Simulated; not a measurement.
The numbers below are computed, except where a source is named.
Species: Mn. Configuration: [Ar] 3d4 4s2 4f1 (not the ground configuration).

Level of theory: Dirac Kohn-Sham, PBE, spin-unpolarised, spherical densities, finite nucleus; open shells fill j = l - 1/2 first; Fermi nuclear charge, rms radius 3.7057 fm (a radial shooting solver on a logarithmic mesh with Libxc functionals).

Energy parts (hartree):
total: -1157.87317
kinetic: 1172.78160
electron-nucleus: -2755.62679
Hartree: 476.49354
exchange-correlation: -51.52151

Orbitals (lengths in bohr, moments of r in powers of bohr):
1s1/2: occ. 2; eigenvalue (hartree) -236.7089; <r> 0.06090; small-component weight 8.07e-03
2s1/2: occ. 2; eigenvalue (hartree) -27.83581; <r> 0.2793; small-component weight 1.46e-03
2p1/2: occ. 2; eigenvalue (hartree) -23.90943; <r> 0.2451; small-component weight 1.44e-03
2p3/2: occ. 4; eigenvalue (hartree) -23.52634; <r> 0.2481; small-component weight 1.43e-03
3s1/2: occ. 2; eigenvalue (hartree) -3.62376; <r> 0.8451; small-component weight 3.20e-04
3p1/2: occ. 2; eigenvalue (hartree) -2.49875; <r> 0.8867; small-component weight 2.83e-04
3p3/2: occ. 4; eigenvalue (hartree) -2.45092; <r> 0.8953; small-component weight 2.79e-04
3d3/2: occ. 4; eigenvalue (hartree) -0.68075; <r> 1.091; small-component weight 1.84e-04
3d5/2: occ. 0; eigenvalue (hartree) -0.67579; <r> 1.095; small-component weight 1.83e-04
4s1/2: occ. 2; eigenvalue (hartree) -0.43425; <r> 2.659; small-component weight 4.15e-05
4p1/2: occ. 0; eigenvalue (hartree) -0.24509; <r> 3.273; small-component weight 2.80e-05
4p3/2: occ. 0; eigenvalue (hartree) -0.24183; <r> 3.300; small-component weight 2.76e-05
5s1/2: occ. 0; eigenvalue (hartree) -0.08257; <r> 7.561; small-component weight 7.23e-06
4d3/2: occ. 0; eigenvalue (hartree) -0.05144; <r> 7.339; small-component weight 7.34e-06
4d5/2: occ. 0; eigenvalue (hartree) -0.05132; <r> 7.359; small-component weight 7.32e-06
4f5/2: occ. 1; eigenvalue (hartree) -0.01590; <r> 17.22; small-component weight 8.84e-07
4f7/2: occ. 0; eigenvalue (hartree) -0.01590; <r> 17.22; small-component weight 8.84e-07

The highest occupied level is 4f5/2 at -0.433 eV. The configuration is held as typed, so some empty levels lie below it. Summed over all electrons, <r^2> = 352.9 bohr^2, which gives a Langevin (diamagnetic) susceptibility term of -280 x 10^-6 cm^3/mol.

The run behind this took 0.18 s (wall time) on one thread (processor not recorded).
